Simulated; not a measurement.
Values are calculated unless marked as measured or tabulated.
Species: Fm+. Configuration: [Rn] 5f12 7s1 (the NIST ground configuration). Code: a radial shooting solver on a logarithmic mesh with Libxc functionals. Model: scalar-relativistic Kohn-Sham, PBEsol, spin-unpolarised, spherical densities, point nucleus.

Local quantities along the radius. ELF = 1/(1 + alpha^2) is the electron localisation function; alpha = (tau - tau_W)/tau_unif compares the Pauli kinetic energy density with that of the uniform gas. tau is taken from the large components.

r (bohr)	ELF	alpha
0.001296	0.999	0.02288
0.001521	0.999	0.02585
0.001785	0.999	0.02964
0.002095	0.999	0.03453
0.002458	0.998	0.04099
0.002885	0.998	0.04971
0.003358	0.996	0.06107
0.003941	0.994	0.07791
0.004625	0.990	0.1025
0.005428	0.981	0.1394
0.006369	0.963	0.1963
0.007474	0.924	0.2860
0.008771	0.845	0.4277
0.01029	0.707	0.6438
0.01198	0.540	0.9230
0.01406	0.396	1.235
0.0165	0.335	1.408
0.01937	0.366	1.316
0.02273	0.478	1.045
0.02667	0.620	0.7832
0.0313	0.720	0.6236
0.03673	0.748	0.5802
0.04275	0.699	0.6564
0.05017	0.557	0.8910
0.05888	0.396	1.234
0.0691	0.353	1.353
0.08108	0.464	1.074
0.09515	0.629	0.7679
0.1117	0.701	0.6533
0.131	0.627	0.7710
0.1525	0.432	1.147
0.179	0.320	1.457
0.2101	0.451	1.103
0.2465	0.653	0.7289
0.2893	0.711	0.6369
0.3395	0.606	0.8056
0.3984	0.374	1.294
0.4675	0.304	1.513
0.5443	0.482	1.037
0.6387	0.631	0.7642
0.7496	0.603	0.8115
0.8796	0.501	0.9970
1.032	0.444	1.119
1.211	0.467	1.068
1.422	0.510	0.9801
1.668	0.496	1.009
1.942	0.401	1.221
2.279	0.248	1.741
2.674	0.130	2.584
3.138	0.090	3.171
3.683	0.116	2.763
4.322	0.211	1.932
5.072	0.351	1.359
5.952	0.444	1.120
6.929	0.423	1.168
8.131	0.277	1.615
9.542	0.100	3.007

On this mesh the ELF has minima near r = 0.017, 0.069, 0.18, 0.47, 1.0, 3.1 bohr, which separate the shells, and maxima near 0.037 (0.75), 0.11 (0.70), 0.29 (0.71), 0.64 (0.63), 1.4 (0.51), 6.0 (0.44).

Timing: the calculation behind this took 0.28 s (wall time) on one thread (processor not recorded).
